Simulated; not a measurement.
Molecule: C$_{7}$H$_{15}$, charge 0, multiplicity 2. It need not be the lowest isomer of its formula. 
Structure (B3LYP-D3(BJ)/def2-TZVP minimum search):
```
C
C 1 1.4931
H 2 1.0944 1 110.13
H 2 1.0958 3 106.48 1 119.30
C 1 1.4938 2 120.13 3 159.84
H 5 1.0936 1 109.71 2 -2.73
H 5 1.1007 6 106.02 1 -118.76
C 1 1.4952 2 119.29 3 -28.67
H 8 1.0940 1 110.02 2 -158.97
H 8 1.0985 9 106.12 1 -118.60
C 5 1.5374 6 109.04 7 -115.89
H 11 1.0915 5 111.13 6 178.16
H 11 1.0916 12 107.76 5 -121.61
H 11 1.0922 12 107.74 13 -116.63
C 8 1.5390 9 108.84 10 -116.05
H 15 1.0910 8 110.88 9 -61.27
H 15 1.0915 16 107.69 8 121.59
H 15 1.0925 16 108.28 17 116.39
C 2 1.5416 3 108.59 4 116.56
H 19 1.0915 2 110.88 3 -177.50
H 19 1.0917 20 107.81 2 121.47
H 19 1.0925 20 108.03 21 116.57
```
Charge 0, spin multiplicity 2.

Total electronic energies in hartree. Cores are frozen in the correlated levels unless marked. Open shells are spin-unrestricted. Spin-orbit coupling is left out. No relativistic terms. CBS(X,Y): correlation extrapolated as X^-3; Hartree-Fock from the larger set. [CCSD(T)-MP2]/basis is that difference in the basis named.

```csv
level,program,energy (Eh)
HF/6-31G,unnamed code,-273.66365
HF/cc-pVDZ,unnamed code,-273.79286
HF/cc-pVTZ,unnamed code,-273.86784
BLYP-D3(BJ)/def2-TZVPD,unnamed code + dftd3,-275.68625
revPBE-D3(BJ)/def2-TZVPD,unnamed code + dftd3,-275.78073
r2SCAN-D4/def2-TZVPD,unnamed code + dftd4,-275.65563
B97M-V/def2-TZVPD,unnamed code,-275.83333
PBE0/def2-TZVPD,unnamed code,-275.48110
BHLYP/def2-TZVPD,unnamed code,-275.64592
r2SCANh/def2-TZVPD,unnamed code,-275.64315
HSE06-D4/def2-TZVPD,unnamed code + dftd4,-275.47685
CAM-B3LYP/def2-TZVPD,unnamed code,-275.65815
LC-wPBE/def2-TZVPD,unnamed code,-275.66060
B2PLYP/def2-TZVPD,unnamed code,-275.54124
MP2/6-31G*,unnamed code,-274.67026
"RI-MP2/CBS(cc-pVTZ,cc-pVQZ)",unnamed code,-275.2189
SCS-MP2/STO-3G,unnamed code,-270.94947
SCS-MP2/6-31G,unnamed code,-274.29596
SCS-MP2/cc-pVDZ,unnamed code,-274.78107
CCSD/cc-pVTZ,unnamed code,-275.15690
CCSD(T)/6-31G,unnamed code,-274.39235
CCSD(T)/cc-pVDZ,unnamed code,-274.91349
"RI-MP2/CBS(cc-pVTZ,cc-pVQZ)+[CCSD(T)-MP2]/cc-pVTZ",unnamed code,-275.3521
```

Totals of different functionals don't rank their quality; only differences between species are comparable.
